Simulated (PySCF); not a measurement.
Isomers C₈H₁₁O₂P:

A. `C[P@](c1cccc(C)c1)(=O)O`
B. `C1CP(C#CC)(=O)CCC1=O`
C. SMILES CC(C)(C)c1occ(C=O)p1
D. `InChI=1S/C8H11O2P/c1-7(9)11-5-3-8(10-2)4-6-11/h3-6,8H,1-2H3`

Spectrum 1. $^{1}$H NMR (400 MHz, computed): δ 10.32 (m, 1H), 8.91 (m, 1H), 1.48 (s, 9H). $^{13}$C{$^{1}$H} NMR (computed): δ 223.0 (C), 190.7 (CH), 157.8 (CH), 149.4 (C), 40.5 (C), 31.4 (CH3).

Spectrum 2. $^{1}$H NMR (400 MHz, computed): δ 7.86 (m, 2H), 6.79 (m, 2H), 4.49 (m, 1H), 3.07 (s, 3H), 2.47 (m, 3H). $^{13}$C{$^{1}$H} NMR (computed): δ 226.4 (C), 146.3 (CH), 139.8 (CH), 75.3 (CH), 56.4 (CH3), 31.4 (CH3).

Spectrum 3. $^{1}$H NMR (400 MHz, computed): δ 8.00 (m, 1H), 7.71 (m, 1H), 7.67 (m, 1H), 7.60 (m, 1H), 2.57 (br s, 1H), 2.55 (s, 3H), 1.48 (m, 3H). $^{13}$C{$^{1}$H} NMR (computed): δ 143.3 (C), 141.2 (C), 137.8 (CH), 135.4 (CH), 133.8 (CH), 133.6 (CH), 24.1 (CH3), 21.7 (CH3).

Spectrum 4. $^{1}$H NMR (400 MHz, computed): δ 3.29 (m, 2H), 2.41 (m, 2H), 2.37 (m, 2H), 2.13 (s, 3H), 1.84 (m, 2H). $^{13}$C{$^{1}$H} NMR (computed): δ 214.7 (C), 108.5 (C), 81.4 (C), 39.4 (CH2), 38.1 (CH2), 5.3 (CH3).

Method: GIAO PBE0/pcSseg-1 shieldings, GFN2-xTB structure, in PySCF 2.14.0 with density-fitted response routines (one conformer, rapidly exchanging positions averaged, relativity neglected, no solvent model).

δ = σ(ref) − σ, references computed at the same level: $^{1}$H (σref 31.72), $^{13}$C (σref 186.93) against TMS. Splittings of carbon signals by F and P are missing where no couplings were computed. Where no couplings were computed, multiplicities follow the n + 1 count of equivalent neighbours, and m marks all less simple cases (inequivalent or close neighbours, rings, F or P nearby). Shifts are as computed. Against solution values, carbons near 30 ppm lie about +3 ppm off and those near 130 ppm about +5 ppm. Of 1211 compounds with measured shifts, 218 miss one by over three times the rms of a fit or turn the order of signals round; such compounds aren't used in these exercises. OH and NH positions are gas-phase values without hydrogen bonding to other molecules.

Question: Which spectrum belongs to which compound?

Answer: 1–C, 2–D, 3–A, 4–B.

- Spectrum 1 (C): 6 $^{13}$C signals; δC 190.7 is an aldehyde carbonyl carbon; δC 40.5 is a quaternary sp3 carbon on an aromatic ring.
- Spectrum 2 (D): 6 $^{13}$C signals; δC 146.3 is an alkene CH; δC 139.8 is an alkene CH.
- Spectrum 3 (A): 8 $^{13}$C signals; δC 137.8 is an aromatic CH; δC 135.4 is an aromatic CH.
- Spectrum 4 (B): 6 $^{13}$C signals; δC 214.7 is a ketone carbonyl carbon; δC 81.4 is an alkyne carbon.

Run times: 4 timed runs behind this (PBE0/pcSseg-1 NMR shielding; inputs of 22 atoms) took 60 s to 3 min of wall time each, on one thread of Arm Neoverse N1 or Arm Neoverse V1 (where recorded). Some hosts were shared with other jobs.
